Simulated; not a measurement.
Trial structure: [SnCl3]+ (intended: SMILES [Cl][Sn+]([Cl])[Cl]), positions of Sn1 and Cl4 exchanged.

```xyz
4

Sn    -1.2836     1.2680    -1.3982
Cl     2.2204    -0.2856    -0.4352
Cl    -0.9338    -0.9808     1.8355
Cl    -0.0030    -0.0016    -0.0021
```
Charge +1, spin multiplicity 1.

### Question
Describe the outcome of relaxing it with PBE/def2-TZVP with def2 ECPs, restricted as run.

### Answer
After 21 energy evaluations the energy has fallen by 89.5 kcal/mol and it rearranges. Against the start: No longer counted as bonds: Cl2–Cl4 (2.28 → 3.37 Å). Newly counted as bonds: Sn1–Cl2 (3.95 → 2.32 Å). The end point (Cs): minimum.

Final geometry:
```xyz
4

Sn    -0.2740     0.9602    -1.3281
Cl     1.9905     0.5057    -1.5331
Cl    -1.7310    -0.8325     1.9201
Cl     0.0144    -0.6334     0.9411
```

Another start of this set ends 23.7 kcal/mol lower at this level (the intended structure, SMILES [Cl][Sn+]([Cl])[Cl]; D3h). Bonds are judged by distance (1.2 times the sum of covalent radii, 1.32 for bridging hydrogen, 1.5 where pieces are held stiffly; atoms across a flat four-ring of two O, N, S or halogen bridges, and doubly bridged s-block atoms, are not joined).
